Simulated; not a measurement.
Al(CNMe)H3 (C2H6AlN), relaxed as a singlet with RKS r2SCAN-D4/def2-SVP, starting from the GFN2-xTB geometry. Force threshold 0.02 eV/Å.

Start:

```xyz
10

Al   -0.299   -1.137    2.159
C     0.005   -0.138    0.291
N     0.123    0.391   -0.726
C     0.266    1.027   -1.953
H     1.326    1.094   -2.203
H    -0.160    2.030   -1.890
H    -0.257    0.452   -2.719
H    -1.867   -1.065    2.167
H     0.489   -0.150    3.086
H     0.374   -2.505    1.789
```

| step | energy (eV) | largest force component (eV/Å) | SCF passes |
| --- | --- | --- | --- |
| 1 | -10249.3967 | 1.909 | 24 |
| 2 | -10249.4551 | 0.368 | 29 |
| 3 | -10249.4606 | 0.081 | 30 |
| 4 | -10249.4609 | 0.037 | 23 |
| 5 | -10249.4611 | 0.048 | 29 |
| 6 | -10249.4612 | 0.024 | 30 |
| 7 | -10249.4612 | 0.008 | 23 |

Force components are those of the run's own axes.

End:

Cartesian coordinates in Å:
```
Al -0.299 -1.125 2.134
C -0.042 -0.160 0.305
N 0.104 0.380 -0.719
C 0.274 1.032 -1.958
H 1.346 1.096 -2.197
H -0.147 2.047 -1.902
H -0.242 0.467 -2.747
H -1.902 -1.091 2.221
H 0.515 -0.114 3.079
H 0.393 -2.531 1.785
```

By distances, no bond broke or formed. The bond that changes most is Al1–C2, from 2.14 to 2.08 Å (atoms count from 1).

No frequencies were taken in this run, so the end may be a saddle point.

It took 12 s on 4 threads of Arm Neoverse V1 on a shared host.
